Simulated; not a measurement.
Values are calculated unless marked as measured or tabulated.
All-electron atom: Mt in [Hg] 5f14 6p5.75 6d7 7s2 7p0.25 (fractional occupations, a model configuration). Code: a radial shooting solver on a logarithmic mesh with Libxc functionals. Model: scalar-relativistic Kohn-Sham, PBE, spin-polarised, spherical densities, finite nucleus; open shells are filled with parallel spins first (spin-orbit coupling, left out, can overturn this in heavy ions); Fermi nuclear charge, rms radius 6.02 fm (estimated from 0.836 A^(1/3) + 0.57 fm).

Normalised radial functions P(r) = r R(r), r in bohr:

r            6d up
0.0004619   0.0000
0.0005464   0.0000
0.0006463   0.0000
0.0007585   0.0000
0.0008972   0.0000
0.001061    0.0000
0.001256    0.0000
0.001473    0.0001
0.001743    0.0001
0.002062    0.0001
0.002439    0.0002
0.002862    0.0003
0.003386    0.0005
0.004005    0.0008
0.004738    0.0012
0.00556     0.0018
0.006577    0.0027
0.00778     0.0042
0.009203    0.0063
0.0108      0.0093
0.01278     0.0138
0.01511     0.0202
0.01788     0.0293
0.02115     0.0418
0.02482     0.0574
0.02936     0.0783
0.03473     0.1035
0.04108     0.1316
0.04821     0.1583
0.05703     0.1810
0.06746     0.1906
0.0798      0.1778
0.09365     0.1371
0.1108      0.0614
0.131      -0.0413
0.155      -0.1510
0.1819     -0.2319
0.2152     -0.2570
0.2546     -0.1954
0.3011     -0.0491
0.3534      0.1335
0.418       0.3052
0.4945      0.3843
0.585       0.3245
0.692       0.1305
0.812      -0.1317
0.9606     -0.4171
1.136      -0.6466
1.344      -0.7789
1.577      -0.8062
1.866      -0.7480
2.207      -0.6320
2.611      -0.4910
3.064      -0.3580
3.625      -0.2369
4.288      -0.1436
5.072      -0.0792
5.952      -0.0407
7.041      -0.0179
8.329      -0.0068
9.853      -0.0022
11.56      -0.0006
13.68      -0.0001
16.18      0.0000

6d up: eigenvalue -7.602 eV, 3 radial nodes at r = 0.123, 0.315, 0.752 bohr, <r> = 1.93 bohr, 90 % of the charge inside 2.96 bohr.

The run behind this took 0.46 s of wall time on one thread of Intel Xeon Platinum 8488C. The host was shared, so the time is rough.
